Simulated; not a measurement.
The numbers below are computed, except where a source is named.
Db III, configuration [Rn] 5f14 6d2 7p1 (not the ground configuration). Level of theory: scalar-relativistic Kohn-Sham, r2SCAN, spin-unpolarised, spherical densities, finite nucleus; meta-GGA in the generalised Kohn-Sham scheme; Fermi nuclear charge, rms radius 5.96 fm (estimated from 0.836 A^(1/3) + 0.57 fm) (a radial shooting solver on a logarithmic mesh with Libxc functionals).

Unscreened Slater integrals over Kohn-Sham orbitals (hartree).

integral      value
F0(7p,7p)   0.24390
F2(7p,7p)   0.13649
F0(7p,6d)   0.28811
F2(7p,6d)   0.11186
G1(7p,6d)  0.065376
G3(7p,6d)  0.050041
F0(7p,5f)   0.31367
F2(7p,5f)  0.047112
G2(7p,5f)  0.011693
G4(7p,5f)  0.010483
F0(7p,6p)   0.30365
F2(7p,6p)  0.074605
G0(7p,6p)  0.012646
G2(7p,6p)  0.017663
F0(6d,6d)   0.42633
F2(6d,6d)   0.22509
F4(6d,6d)   0.14938
F0(6d,5f)   0.53573
F2(6d,5f)   0.15745
F4(6d,5f)  0.078936
G1(6d,5f)  0.067363
G3(6d,5f)  0.055133
G5(6d,5f)  0.042888
F0(6d,6p)   0.49907
F2(6d,6p)   0.23655
G1(6d,6p)   0.25894
G3(6d,6p)   0.16227
F0(5f,5f)    1.0144
F2(5f,5f)   0.50856
F4(5f,5f)   0.33488
F6(5f,5f)   0.24711
F0(5f,6p)   0.74751
F2(5f,6p)   0.31095
G2(5f,6p)   0.17550
G4(5f,6p)   0.13388
F0(6p,6p)   0.64431
F2(6p,6p)   0.35314

Derived for the open shells (J is the average intra-shell exchange parameter used in DFT+U). 6d: Racah B = F2/49 - 5 F4/441 = 0.002900 hartree, C = 35 F4/441 = 0.01186 hartree, C/B = 4.09, F4/F2 = 0.664, J = (F2 + F4)/14 = 0.02675 hartree. 7p: J = F2/5 = 0.02730 hartree.

Time and hardware: the calculation behind this took 0.14 s on one thread (processor not recorded).
